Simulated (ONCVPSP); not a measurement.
Pseudopotential generation for chromium: ONCV, PW91, scalar-relativistic.

ONCVPSP 4.0.1 was run on this input:

```
# ATOM AND REFERENCE CONFIGURATION
# atsym  z   nc   nv     iexc    psfile
  Cr 24.00    5    1  -109134      upf
#
#   n    l    f
    1    0    2.00
    2    0    2.00
    2    1    6.00
    3    0    2.00
    3    1    6.00
    3    2    5.00
#
# PSEUDOPOTENTIAL AND OPTIMIZATION
# lmax
    2
#
#   l,   rc,      ep,       ncon, nbas, qcut
    0    1.35    0.21    4    9    5.90
    1    1.65    0.31    3    6    4.20
    2    1.65    0.00    4    9    7.90
#
# LOCAL POTENTIAL
# lloc, lpopt,  rc(5),   dvloc0
    4    5    0.95    0.00
#
# VANDERBILT-KLEINMAN-BYLANDER PROJECTORs
# l, nproj, debl
    0    2    3.30
    1    3    3.00
    2    2    3.20
#
# MODEL CORE CHARGE
# icmod, fcfact, rcfact
    3    2.00    1.40
#
# LOG DERIVATIVE ANALYSIS
# epsh1, epsh2, depsh
   -2.00    5.00    0.02
#
# OUTPUT GRID
# rlmax, drl
    6.00    0.01
#
# TEST CONFIGURATIONS
# ncnf
    4
# nvcnf
#   n    l    f
    2
    3    2    5.00
    4    0    1.00
#
    1
    3    2    4.00
#
    1
    3    2    3.00
#
    1
    3    2    2.00
#
```

Command:

```bash
oncvpsp.x < Cr.dat > Cr.out
```

Output (shortened: citation, most of the input echo, consistency checks and plot data are left out):

```
ONCVPSP  (Optimized Norm-Conservinng Vanderbilt PSeudopotential)
scalar-relativistic version 4.0.1

#   n    l    f        energy (Ha)
    1    0    2.00    -2.1643535E+02
    2    0    2.00    -2.4771795E+01
    2    1    6.00    -2.0866737E+01
    3    0    2.00    -2.9761736E+00
    3    1    6.00    -1.9300270E+00
    3    2    5.00    -3.6515727E-01

Reference configufation results
  iterations    34
  all-electron total energy (Ha)   -1.05057346D+03

Begin loop to  construct optimized pseudo wave functions
and semi-local pseudopoentials for all angular momenta

   Wellstate for l =  0  n =  5
     eigenvalue =   0.2100
     asymptotic potential =   0.7100
     half-point radius =  5.6692

   Wellstate for l =  0  n =  6
     eigenvalue =   3.5100
     asymptotic potential =   4.0100
     half-point radius =  3.0029

Calculating optimized projector #   1

 for l=   0

    Fraction of norm inside rc  0.028486
    Optimizing pswf for qcut=   5.89 a_B^-1,  ecut=  17.36 Ha
    Residual kinetic energy error=  7.90D-02 Ha
 ERROR pspot:  first pseudo wave function has node,          program will stop
 ERROR pspot: try changing psp parameters for this l
```

The run stopped because the optimised pseudo-wave of the first projector has a node, so the radial equation cannot be inverted for a potential.

The run took about 0.67 s on one core of a shared server CPU.
